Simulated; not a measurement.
Exchange energies: the exact (Fock) value of the Kohn-Sham orbitals and density-functional approximations, as 100 (|E| - |E exact|)/|E exact|, negative where the magnitude is too small. Species: Be+ [He] 2s1; Au+ [Xe] 4f14 5d10; Cu [Ar] 3d10 4s1; No2+ [Rn] 5f14. Method: non-relativistic Kohn-Sham, exchange-only LDA, spin-polarised, spherical densities, point nucleus; computed with a radial shooting solver on a logarithmic mesh with Libxc functionals. Every spin shell is full or empty, so the densities are truly spherical. Functionals are evaluated on that one density, not self-consistently.

functional            Be+       Au+        Cu      No2+
exact (hartree)  -2.46753  -337.768  -65.4144  -511.300
LDA                -13.41     -3.79     -5.59     -3.36
PBE                 -1.20     -0.31     +0.09     -0.29
PW86                +0.57     -0.35     +0.70     -0.43
AM05               -10.43     -3.59     -5.05     -3.20
APBE                +0.39     +0.28     +1.01     +0.24
TPSS                +0.41     -0.39     +0.49     -0.45
revTPSS             +0.28     -0.87     -0.26     -0.84
r2SCAN              -0.02     -0.15     +0.36     -0.21
TASK                -1.17     -1.81     -2.38     -1.62

Time and hardware: 4 timed runs behind this needed 0.06 to 0.32 s of wall time each, on one thread (processor not recorded).
